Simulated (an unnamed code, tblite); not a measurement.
Removing and adding an electron: [Co(CNH)6]2+ (C₆H₆CoN₆²⁺). Total charge 2; doublet. Geometry: r2SCAN-D4/def2-SVP. The unnamed code, gas phase; energy differences of separate SCF runs; the oxidised species was run as a singlet alone; the reduced species was run as a singlet alone.

```xyz
19

Co    0.000    0.001   -0.001
C     0.540   -0.597   -1.703
N     0.874   -0.965   -2.753
H     1.165   -1.287   -3.670
C    -0.543    0.600    1.700
N    -0.879    0.969    2.749
H    -1.172    1.292    3.665
C     1.374   -1.012    0.793
N     2.223   -1.637    1.282
H     2.963   -2.183    1.710
C    -1.376    1.014   -0.796
N    -2.224    1.638   -1.286
H    -2.965    2.183   -1.714
C    -1.358   -1.709    0.170
N    -2.077   -2.618    0.266
H    -2.706   -3.411    0.348
C     1.358    1.708   -0.170
N     2.084    2.612   -0.257
H     2.718    3.402   -0.334
```

The xTB rows come from tblite. Single mean-field runs in def2-TZVP are fitted with def2-universal-jkfit.

| level | −HOMO (eV) | vertical IE (eV) | −LUMO (eV) | vertical EA (eV) | HOMO–LUMO gap (eV) | IE − EA (eV) | remarks |
| --- | --- | --- | --- | --- | --- | --- | --- |
| GFN1-xTB | – | 19.42 | – | 14.36 | – | 5.05 | – |
| GFN2-xTB | – | 18.33 | – | 13.35 | – | 4.99 | – |
| r2SCAN-D4/def2-TZVP | 12.25 | 14.62 | 9.53 | 7.40 | 2.72 | 7.22 | restricted, untested (+1 singlet) |
| PBE0-D4/def2-TZVP | 13.78 | 14.79 | 7.96 | 7.23 | 5.82 | 7.56 | – |

Problem. Estimate the rows for PBE-D4/def2-TZVP, BLYP-D4/def2-TZVP, ωB97X-V/def2-TZVP, ωB97M-V/def2-TZVP.

Solution. 
| level | −HOMO (eV) | vertical IE (eV) | −LUMO (eV) | vertical EA (eV) | HOMO–LUMO gap (eV) | IE − EA (eV) | remarks |
| --- | --- | --- | --- | --- | --- | --- | --- |
| PBE-D4/def2-TZVP | 11.78 | 14.39 | 10.19 | 7.66 | 1.59 | 6.73 | restricted, untested (+1 singlet) |
| BLYP-D4/def2-TZVP | 11.64 | 14.27 | 10.06 | 7.57 | 1.58 | 6.70 | restricted, untested (+1 singlet) |
| ωB97X-V/def2-TZVP | 16.02 | 14.73 | 5.54 | 7.05 | 10.48 | 7.68 | – |
| ωB97M-V/def2-TZVP | 15.95 | 14.66 | 5.63 | 7.03 | 10.32 | 7.63 | – |

Relaxing the reduced species (r2SCAN-D4/def2-SVP) changes its energy by -2.08 eV at PBE-D4/def2-TZVP, so the adiabatic electron affinity to this nearest minimum is 9.75 eV. On the way the bond Co1–C14 breaks. At PBE0-D4/def2-TZVP it is 8.98 eV.    At PBE0-D4/def2-TZVP the lowest empty level of the doublet has α spin (-8.74 eV), and filling it gives a triplet, which wasn't run; the affinity to the singlet shown is then probably not the largest one. HOMO and LUMO are the levels of the spin that leaves or enters (xTB has no such levels and no spin-polarisation term). Other spin states of the ions may lie lower, which would lower the ionisation energy or raise the affinity. Raw xTB energy differences between charge states are shifted by several eV; the methods need an empirical correction for them.

Wall-clock times with 19 atoms in the input: PBE-D4/def2-TZVP single point in the unnamed code (4 runs), 2 to 3.1 s each on one NVIDIA H100 GPU, with 2 threads; BLYP-D4/def2-TZVP single point in the unnamed code (3 runs), 2.1 to 3.1 s each on one NVIDIA H100 GPU, with 2 threads; PBE0-D4/def2-TZVP single point in the unnamed code (3 runs), 2.3 to 3.8 s each on one NVIDIA H100 GPU, with 2 threads; r2SCAN-D4/def2-TZVP single point in the unnamed code (3 runs), 2.5 to 4.3 s each on one NVIDIA H100 GPU, with 2 threads; wB97X-V/def2-TZVP single point in the unnamed code (3 runs), 4 to 7 s each on one NVIDIA H100 GPU, with 2 threads; wB97M-V/def2-TZVP single point in the unnamed code (3 runs), 4 to 7.5 s each on one NVIDIA H100 GPU, with 2 threads. They ran on 2 threads of AMD EPYC 7R13, plus one NVIDIA H100 GPU. Each time covers all that its run computed. The hosts and some GPUs were shared, and the unnamed code was a development build.
